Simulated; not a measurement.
Mc, configuration [Rn] 5f14 6d10 7s2 7p3 (a chosen configuration; the ground configuration is not known).

Method: Dirac Kohn-Sham, PBEsol, spin-unpolarised, spherical densities, point nucleus; open shells fill j = l - 1/2 first; computed with a radial shooting solver on a logarithmic mesh with Libxc functionals.

Energy parts (eV):
part                       energy
total                 -1393532.66
kinetic                2130611.61
electron-nucleus      -3994005.72
Hartree                 489894.74
exchange-correlation    -20033.29

Orbitals (lengths in bohr, moments of r in powers of bohr):
orbital,occ.,eigenvalue (eV),<r^2>,<r^4>,<1/r>,<r>,small-component weight
1s1/2,2,-208132.8,0.0001249,5.052e-08,209.3,0.009185,2.25e-01
2s1/2,2,-42901.83,0.001770,5.938e-06,56.56,0.03776,5.60e-02
2p1/2,2,-41542.07,0.001134,3.093e-06,55.99,0.02918,5.61e-02
2p3/2,4,-28789.47,0.002289,0.00001040,29.68,0.04326,4.11e-02
3s1/2,2,-11557.31,0.01185,0.0002176,19.39,0.1009,1.96e-02
3p1/2,2,-10966.68,0.01037,0.0001765,19.15,0.09339,1.96e-02
3p3/2,4,-7864.434,0.01639,0.0004221,12.14,0.1185,1.51e-02
3d3/2,4,-7067.110,0.01195,0.0002522,12.04,0.1008,1.50e-02
3d5/2,6,-6561.858,0.01345,0.0003117,11.09,0.1075,1.41e-02
4s1/2,2,-3347.535,0.05342,0.004091,8.132,0.2170,7.69e-03
4p1/2,2,-3071.043,0.05195,0.003961,7.963,0.2130,7.56e-03
4p3/2,4,-2178.979,0.07601,0.008340,5.593,0.2585,5.84e-03
4d3/2,4,-1788.854,0.07176,0.007811,5.427,0.2495,5.61e-03
4d5/2,6,-1650.893,0.07842,0.009274,5.088,0.2612,5.27e-03
4f5/2,6,-1139.864,0.06649,0.007417,4.879,0.2402,4.92e-03
4f7/2,8,-1098.912,0.06939,0.008030,4.753,0.2456,4.78e-03
5s1/2,2,-894.7995,0.2047,0.05811,3.736,0.4275,2.96e-03
5p1/2,2,-772.6102,0.2126,0.06355,3.600,0.4346,2.83e-03
5p3/2,4,-511.8052,0.3066,0.1319,2.685,0.5226,2.13e-03
5d3/2,4,-345.6332,0.3416,0.1698,2.486,0.5491,1.88e-03
5d5/2,6,-309.8903,0.3734,0.2030,2.346,0.5743,1.75e-03
5f5/2,6,-112.1303,0.4900,0.3900,1.996,0.6507,1.32e-03
5f7/2,8,-104.2040,0.5134,0.4293,1.943,0.6660,1.27e-03
6s1/2,2,-175.2278,0.8221,0.9399,1.677,0.8592,9.25e-04
6p1/2,2,-130.2389,0.9319,1.231,1.554,0.9131,8.19e-04
6p3/2,4,-72.1000,1.448,3.023,1.164,1.138,5.40e-04
6d3/2,4,-22.3886,2.329,8.786,0.9148,1.427,3.41e-04
6d5/2,6,-17.5061,2.701,12.10,0.8463,1.533,2.96e-04
7s1/2,2,-17.1010,4.821,35.24,0.6316,2.070,1.62e-04
7p1/2,2,-7.4086,7.473,93.16,0.5067,2.552,1.03e-04
7p3/2,1,-2.5300,17.10,535.6,0.3315,3.817,4.16e-05

The highest occupied level is 7p3/2 at -2.530 eV. The density falls to 0.001 e/bohr^3 at r = 4.68 bohr.

The calculation behind this took 5.3 s on one thread (processor not recorded).
